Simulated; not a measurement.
Values are calculated unless marked as measured or tabulated.
Numerical settings for the protactinium ion Pa2+, [Rn] 5f2 6d1. Code: a radial shooting solver on a logarithmic mesh with Libxc functionals. Model: scalar-relativistic Kohn-Sham, PBE, spin-unpolarised, spherical densities, finite nucleus; Fermi nuclear charge, rms radius 5.6995 fm. The defaults (mesh step 0.008 in ln r, mesh end at 40 bohr or more with all orbitals vanishing there, Anderson mixing 0.5 over 9 steps, residual threshold near 1e-9 with the energy settled to 1e-9 hartree or 1e-11 of itself, here a cap of 90 iterations) give E = -27189.912 hartree and 6d at -14.000 eV in 15 iterations. Run on one thread of a shared host, so times are rough (Arm Neoverse N1): 0.24 s of CPU time, 0.24 s wall, 15 iterations on 2299 mesh points. Changes against that run (0 stands for a change within the tolerance of the run):

setting	iterations	converged	E (mhartree)	e(6d) (meV)	CPU (s)
mesh step in ln r 0.08	2	no	diverged	-	0.02
mesh step in ln r 0.02	15	yes	+0.00143	0	0.11
mesh step in ln r 0.05	15	yes	+0.328	-0.00846	0.06
mesh end (bohr) 20	15	yes	0	0	0.23
mesh end (bohr) 5	14	yes	+45.9	+1.52e+03	0.21
residual threshold 0.001	10	yes	0	+0.414	0.18
residual threshold 1e-16	90	no	0	0	0.6
mixing 0.01	25	yes	0	0	0.36
linear mixing, mixing 0.5	30	yes	0	0	0.37
linear mixing, mixing 0.8	66	yes	0	0	0.86
mixing history 20	20	yes	0	0	0.29
iteration cap 5	5	no	+16.2	-293	0.1

Settings that end as converged yet miss the energy by more than 1 mhartree: mesh end (bohr) 5 (+0.0459 hartree). A mesh that ends early acts as a hard wall.
